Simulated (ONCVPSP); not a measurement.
beryllium ONCV: all-electron and pseudo phase curves

Be (Z = 4), optimised norm-conserving Vanderbilt (ONCV), made with ONCVPSP 4.0.1 (LDA (Perdew-Zunger), scalar-relativistic). Core [He], reference 2s1.75 (charge +0.25). Waves: 2s: rc 1.45 bohr, ncon 3, nbas 6, qcut 5.3 1/bohr, 2 projectors, debl 2.7 Ha; p scattering state at 0.3 Ha: rc 1.35 bohr, ncon 4, nbas 8, qcut 5.6 1/bohr, 1 projector. Local part: polynomial inside 1.25 bohr (lpopt 4, dvloc0 0 Ha). Core correction: polynomial model core, fcfact 0.65.

The phase is arctan(r·R′/R) of the radial function R(r), unwrapped; energies in Ha, scanned from -2 to 5 Ha. A pole is an energy at which the radial function vanishes at the test radius. The pseudo phase is shifted by a multiple of π to meet the all-electron one at the reference energy, and phase errors are pseudo minus all-electron; the curves can meet again beyond the range given. Levels narrower than the energy grid can be missing from the lists of poles.

Question: For each channel, where are the poles, and over which energies does the pseudopotential scatter like the atom?

Answer:

```json
{"channel": "s", "radius (bohr)": "1.47", "reference energy (Ha)": "-0.28", "poles, all-electron": "3.32", "poles, pseudo": "3.30", "unbroken range about the reference energy with phases within 0.05 rad": "below 4.7", "phase error 1 Ha above the reference energy (rad)": "-0.001"}
{"channel": "p", "radius (bohr)": "1.37", "reference energy (Ha)": "0.30", "poles, all-electron": "2.56", "poles, pseudo": "2.63", "unbroken range about the reference energy with phases within 0.05 rad": "below 4.2", "phase error 1 Ha above the reference energy (rad)": "+0.002"}
```

Phases in the p channel:

```json
{"E (Ha)": "-1.98", "all-electron": "0.948", "pseudo": "0.950"}
{"E (Ha)": "-1.62", "all-electron": "0.840", "pseudo": "0.842"}
{"E (Ha)": "-1.26", "all-electron": "0.680", "pseudo": "0.684"}
{"E (Ha)": "-0.90", "all-electron": "0.438", "pseudo": "0.441"}
{"E (Ha)": "-0.54", "all-electron": "0.079", "pseudo": "0.082"}
{"E (Ha)": "-0.18", "all-electron": "-0.359", "pseudo": "-0.358"}
{"E (Ha)": "0.18", "all-electron": "-0.745", "pseudo": "-0.745"}
{"E (Ha)": "0.54", "all-electron": "-1.015", "pseudo": "-1.015"}
{"E (Ha)": "0.90", "all-electron": "-1.194", "pseudo": "-1.193"}
{"E (Ha)": "1.26", "all-electron": "-1.317", "pseudo": "-1.315"}
{"E (Ha)": "1.62", "all-electron": "-1.407", "pseudo": "-1.404"}
{"E (Ha)": "1.98", "all-electron": "-1.478", "pseudo": "-1.473"}
{"E (Ha)": "2.34", "all-electron": "-1.538", "pseudo": "-1.530"}
{"E (Ha)": "2.70", "all-electron": "-1.591", "pseudo": "-1.579"}
{"E (Ha)": "3.06", "all-electron": "-1.641", "pseudo": "-1.625"}
{"E (Ha)": "3.42", "all-electron": "-1.693", "pseudo": "-1.671"}
{"E (Ha)": "3.78", "all-electron": "-1.750", "pseudo": "-1.718"}
{"E (Ha)": "4.14", "all-electron": "-1.818", "pseudo": "-1.770"}
{"E (Ha)": "4.50", "all-electron": "-1.906", "pseudo": "-1.831"}
{"E (Ha)": "4.86", "all-electron": "-2.033", "pseudo": "-1.908"}
```

The ONCVPSP run behind this took 1.2 s (wall time) on one thread (processor not recorded).
